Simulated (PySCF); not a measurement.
**Relatives of 4-fluorobenzotrifluoride: ionisation energy (adiabatic, 0 K with zero-point energy, eV)**

Energies: ωB97X-D3(BJ)/ma-def2-SVP (PySCF, density fitting, integration grid level 2) on PBE0-D3(BJ)/def2-SVP structures. The prefix ma- adds one diffuse s and one diffuse p function on all atoms but H. Zero-point energies come from unscaled PBE0-D3(BJ)/def2-SVP harmonic frequencies.

Starting point: 4-fluorobenzotrifluoride, `Fc1ccc(C(F)(F)F)cc1` (C7H4F4), 9.69.

```csv
molecule,value,change
"4-fluoroanisole, COc1ccc(F)cc1 (C7H7FO)",8.21,-1.48
"3-fluoroanisole, COc1cccc(F)c1 (C7H7FO)",8.41,-1.29
FC(F)(F)Oc1ccccc1 (C7H5F3O),9.04,-0.66
"benzotrifluoride, FC(F)(F)c1ccccc1 (C7H5F3)",9.68,-0.01
```

Gas phase, one low conformer a species, no spin-orbit coupling; the best conformer of a species may have been missed, which can turn small differences round.

Q: How does the value change on going from the starting point to `FC(F)(F)c1ccc(Cl)cc1` (C7H4ClF3)?

A: It falls by 0.12 to 9.57.

Differences come from unrounded values, so a last digit can differ from that of the printed terms.

Time and hardware: 6 timed runs behind this (inputs of 15 to 16 atoms) took 42 to 68 min of wall time each (median 52 min), on one thread of various Arm Neoverse and Intel Xeon processors. The hosts were shared, so the times are rough.
